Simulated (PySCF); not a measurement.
# A survey of ²⁹Si NMR shifts

[PySCF: σ from GIAO-PBE0/pcSseg-1; geometry: GFN2-xTB; gas phase; no relativistic terms; averaged over atoms made equivalent by symmetry, fast rotation or ring inversion; single conformer]

Shieldings were converted by a linear fit to measured shifts: ²⁹Si (scatter 8.9 ppm rms, 25.8 ppm with the 6 outliers that the fit left out vs TMS, solution or neat liquid). Occasional misses reach two or three times the rms, and more in compound classes unlike the fitted ones.

(1) Give the ²⁹Si shifts of `COC(=O)[SiH2]O[SiH3]`, `N#C[SiH2]C[SiH2]Cl`, `O=C(C[SiH2]O)O[SiH3]`, `C=NC(=C)O[SiH2]C(C)C`, `O[Si@@H]1CC[Si@@H](O)O1`, `C=CO[Si@H](O)O[SiH3]`, `CC(=O)C(=O)[SiH2][SiH2]P`, `C[C@@H]([SiH3])N[SiH2]F`.

(2) Match the shifts -16.1, -38.4, -73.7 ppm to `CC1O[SiH2]O[SiH2]O1`, `O[Si@@H]1CC[Si@H](O)O1`, `CC(C)[P@](=N)(CO)C[SiH3]`.

Answers

(1) 
| compound | environment | δ (ppm) |
| --- | --- | --- |
| [CH3:1][O:2][C:3](=[O:4])[SiH2:5][O:6][SiH3:7] | Si7: silicon bonded to O, 3 H | -37.3 |
| [CH3:1][O:2][C:3](=[O:4])[SiH2:5][O:6][SiH3:7] | Si5: silicon bonded to C, O, 2 H | -51.0 |
| [N:1]#[C:2][SiH2:3][CH2:4][SiH2:5][Cl:6] | Si5: silicon bonded to C, Cl, 2 H | -19.9 |
| [N:1]#[C:2][SiH2:3][CH2:4][SiH2:5][Cl:6] | Si3: silicon bonded to 2 C, 2 H | -65.6 |
| [O:1]=[C:2]([CH2:3][SiH2:4][OH:5])[O:6][SiH3:7] | Si4: silicon bonded to C, O, 2 H | -31.1 |
| [O:1]=[C:2]([CH2:3][SiH2:4][OH:5])[O:6][SiH3:7] | Si7: silicon bonded to O, 3 H | -40.1 |
| C=NC(=C)O[SiH2]C(C)C | silicon bonded to C, O, 2 H | -21.2 |
| O[Si@@H]1CC[Si@@H](O)O1 | silicon bonded to C, 2 O, H, in a 5-membered ring (×2) | -15.2 |
| [CH2:1]=[CH:2][O:3][Si@H:4]([OH:5])[O:6][SiH3:7] | Si7: silicon bonded to O, 3 H | -44.5 |
| [CH2:1]=[CH:2][O:3][Si@H:4]([OH:5])[O:6][SiH3:7] | Si4: silicon bonded to 3 O, H | -64.5 |
| [CH3:1][C:2](=[O:3])[C:4](=[O:5])[SiH2:6][SiH2:7][PH2:8] | Si6: silicon bonded to C, Si, 2 H | -70.3 |
| [CH3:1][C:2](=[O:3])[C:4](=[O:5])[SiH2:6][SiH2:7][PH2:8] | Si7: silicon bonded to P, Si, 2 H | -84.6 |
| [CH3:1][C@@H:2]([SiH3:3])[NH:4][SiH2:5][F:6] | Si5: silicon bonded to F, N, 2 H | -22.8 |
| [CH3:1][C@@H:2]([SiH3:3])[NH:4][SiH2:5][F:6] | Si3: silicon bonded to C, 3 H | -59.7 |

(2) -16.1: O[Si@@H]1CC[Si@H](O)O1 (silicon bonded to C, 2 O, H, in a 5-membered ring); -38.4: CC1O[SiH2]O[SiH2]O1 (silicon bonded to 2 O, 2 H, in a 6-membered ring); -73.7: CC(C)[P@](=N)(CO)C[SiH3] (silicon bonded to C, 3 H).

Cost: 11 timed runs behind this (PBE0/pcSseg-1 NMR shielding; inputs of 12 to 25 atoms) took 14 to 79 s of wall time each (median 48 s), on one thread of various AMD EPYC, Arm Neoverse and Intel Xeon processors. The hosts were shared with other jobs.
